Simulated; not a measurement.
Born–Oppenheimer molecular dynamics of CH9ClOSi2 (14 atoms, charge 0, multiplicity 1). It starts from a rough guess of a transition structure, not a stationary point.

All numbers below come from UKS PBE0/STO-3G.

| Property | Result |
| --- | --- |
| ensemble | NVE (velocity Verlet) |
| time step | 0.5 fs |
| steps asked | 150 |
| starting velocities drawn for | 100 K |
| seed | 283890 |

Frames 0.5 fs apart, positions in Å.

Velocities at 50 fs (Å/ps):

```
Si -23.51 0.47 -11.49
Cl 1.98 2.58 3.43
O -3.97 1.35 11.89
Si 1.53 3.70 -1.34
H -16.18 3.64 -47.50
H -44.80 31.76 17.81
H 53.13 -11.93 17.57
C 40.71 -19.62 6.88
H 18.85 -0.70 0.12
H 11.79 18.22 0.24
H 2.98 31.02 8.21
H 9.35 0.37 5.68
H 35.84 -52.58 -16.77
H 49.65 -14.35 -19.32
```

```xyz
14
Properties=species:S:1:pos:R:3 time_fs=50 energy_less_start_eV=-3.308 T=2232
Si -0.526 1.208 -0.400
Cl 0.512 0.364 -1.831
O -1.221 0.021 0.639
Si -2.139 -1.084 -0.366
H -1.511 2.072 -0.997
H 0.596 2.061 -0.010
H 3.533 -0.606 -0.463
C 3.242 -0.524 0.529
H -2.174 -2.389 0.285
H -1.632 -1.313 -1.703
H -3.508 -0.578 -0.477
H 3.955 -0.937 1.239
H 3.137 0.559 0.785
H 2.307 -1.025 0.692
14
Properties=species:S:1:pos:R:3 time_fs=50.5 energy_less_start_eV=-3.324 T=2242
Si -0.538 1.209 -0.406
Cl 0.513 0.365 -1.829
O -1.223 0.022 0.645
Si -2.139 -1.082 -0.366
H -1.519 2.074 -1.020
H 0.573 2.076 0.000
H 3.561 -0.613 -0.457
C 3.263 -0.534 0.533
H -2.164 -2.389 0.285
H -1.626 -1.304 -1.703
H -3.506 -0.563 -0.473
H 3.960 -0.937 1.242
H 3.155 0.531 0.776
H 2.331 -1.032 0.682
14
Properties=species:S:1:pos:R:3 time_fs=51 energy_less_start_eV=-3.341 T=2254
Si -0.550 1.209 -0.411
Cl 0.514 0.366 -1.828
O -1.225 0.022 0.650
Si -2.138 -1.080 -0.367
H -1.529 2.075 -1.044
H 0.547 2.092 0.013
H 3.591 -0.620 -0.457
C 3.283 -0.543 0.537
H -2.154 -2.387 0.286
H -1.620 -1.294 -1.702
H -3.503 -0.548 -0.469
H 3.968 -0.939 1.245
H 3.172 0.504 0.767
H 2.352 -1.041 0.672
14
Properties=species:S:1:pos:R:3 time_fs=51.5 energy_less_start_eV=-3.358 T=2264
Si -0.562 1.210 -0.416
Cl 0.515 0.367 -1.827
O -1.227 0.023 0.656
Si -2.137 -1.079 -0.367
H -1.538 2.076 -1.068
H 0.519 2.106 0.029
H 3.623 -0.629 -0.462
C 3.303 -0.552 0.542
H -2.145 -2.385 0.286
H -1.614 -1.284 -1.702
H -3.499 -0.533 -0.464
H 3.978 -0.942 1.249
H 3.189 0.478 0.759
H 2.370 -1.051 0.663
14
Properties=species:S:1:pos:R:3 time_fs=52 energy_less_start_eV=-3.375 T=2275
Si -0.574 1.211 -0.421
Cl 0.517 0.368 -1.826
O -1.229 0.024 0.661
Si -2.137 -1.077 -0.368
H -1.549 2.076 -1.092
H 0.489 2.120 0.048
H 3.658 -0.639 -0.471
C 3.323 -0.561 0.546
H -2.136 -2.381 0.286
H -1.609 -1.274 -1.700
H -3.494 -0.520 -0.460
H 3.992 -0.947 1.256
H 3.205 0.455 0.751
H 2.386 -1.062 0.653
14
Properties=species:S:1:pos:R:3 time_fs=52.5 energy_less_start_eV=-3.399 T=2292
Si -0.586 1.212 -0.426
Cl 0.519 0.368 -1.825
O -1.231 0.025 0.666
Si -2.136 -1.075 -0.368
H -1.559 2.075 -1.115
H 0.457 2.133 0.068
H 3.693 -0.650 -0.481
C 3.343 -0.570 0.551
H -2.127 -2.376 0.286
H -1.603 -1.263 -1.699
H -3.487 -0.507 -0.456
H 4.009 -0.955 1.265
H 3.219 0.439 0.744
H 2.399 -1.074 0.644
14
Properties=species:S:1:pos:R:3 time_fs=53 energy_less_start_eV=-3.439 T=2317
Si -0.598 1.213 -0.430
Cl 0.520 0.369 -1.825
O -1.232 0.026 0.671
Si -2.136 -1.073 -0.369
H -1.570 2.073 -1.137
H 0.422 2.144 0.090
H 3.729 -0.662 -0.491
C 3.362 -0.580 0.555
H -2.118 -2.370 0.287
H -1.597 -1.252 -1.698
H -3.480 -0.495 -0.451
H 4.031 -0.965 1.276
H 3.232 0.429 0.739
H 2.410 -1.087 0.635
14
Properties=species:S:1:pos:R:3 time_fs=53.5 energy_less_start_eV=-3.492 T=2351
Si -0.611 1.215 -0.434
Cl 0.522 0.369 -1.825
O -1.234 0.027 0.675
Si -2.135 -1.071 -0.369
H -1.580 2.068 -1.158
H 0.385 2.154 0.114
H 3.765 -0.674 -0.498
C 3.382 -0.589 0.558
H -2.109 -2.364 0.287
H -1.592 -1.241 -1.696
H -3.472 -0.484 -0.447
H 4.055 -0.977 1.290
H 3.244 0.426 0.736
H 2.420 -1.101 0.625
14
Properties=species:S:1:pos:R:3 time_fs=54 energy_less_start_eV=-3.547 T=2386
Si -0.623 1.216 -0.438
Cl 0.525 0.370 -1.825
O -1.236 0.028 0.680
Si -2.135 -1.070 -0.369
H -1.590 2.063 -1.178
H 0.346 2.163 0.139
H 3.801 -0.687 -0.503
C 3.402 -0.599 0.561
H -2.102 -2.357 0.287
H -1.587 -1.229 -1.695
H -3.463 -0.474 -0.444
H 4.082 -0.990 1.304
H 3.255 0.429 0.734
H 2.431 -1.114 0.616
14
Properties=species:S:1:pos:R:3 time_fs=54.5 energy_less_start_eV=-3.589 T=2413
Si -0.636 1.218 -0.442
Cl 0.527 0.370 -1.825
O -1.237 0.029 0.684
Si -2.135 -1.068 -0.369
H -1.600 2.055 -1.197
H 0.305 2.171 0.165
H 3.836 -0.701 -0.503
C 3.421 -0.609 0.564
H -2.094 -2.350 0.288
H -1.582 -1.218 -1.693
H -3.455 -0.465 -0.440
H 4.109 -1.004 1.320
H 3.265 0.437 0.733
H 2.442 -1.128 0.607
14
Properties=species:S:1:pos:R:3 time_fs=55 energy_less_start_eV=-3.610 T=2426
Si -0.648 1.221 -0.446
Cl 0.529 0.370 -1.825
O -1.239 0.030 0.687
Si -2.134 -1.066 -0.369
H -1.609 2.045 -1.215
H 0.263 2.178 0.191
H 3.869 -0.715 -0.498
C 3.441 -0.620 0.566
H -2.088 -2.343 0.288
H -1.577 -1.206 -1.692
H -3.446 -0.457 -0.437
H 4.137 -1.019 1.334
H 3.274 0.447 0.733
H 2.454 -1.141 0.598
14
Properties=species:S:1:pos:R:3 time_fs=55.5 energy_less_start_eV=-3.610 T=2426
Si -0.661 1.223 -0.449
Cl 0.532 0.370 -1.826
O -1.240 0.032 0.691
Si -2.134 -1.064 -0.369
H -1.619 2.034 -1.231
H 0.220 2.183 0.218
H 3.901 -0.729 -0.489
C 3.461 -0.630 0.568
H -2.082 -2.336 0.289
H -1.573 -1.195 -1.691
H -3.438 -0.450 -0.434
H 4.164 -1.033 1.347
H 3.284 0.458 0.733
H 2.468 -1.153 0.589
```

Of the whole run (75 fs, mean temperature of the second half 2281 K): The conserved energy stayed within 0.25 meV per atom of its start (net change -0.12 meV per atom), so the integration is sound. The kinetic energy rose, since the run started high on the potential surface and went downhill. It ends in pieces (CH4 + ClH5OSi2), so much of that is their flight and rotation, not heat. A run of 0.075 ps of so small a system gives no equilibrium averages. The orbitals were unrestricted but ended closed-shell. Limits of this set-up: minimal basis.

The run took 12 min on 1 thread of Arm Neoverse V1, on a shared host, peak memory 0.18 GiB.
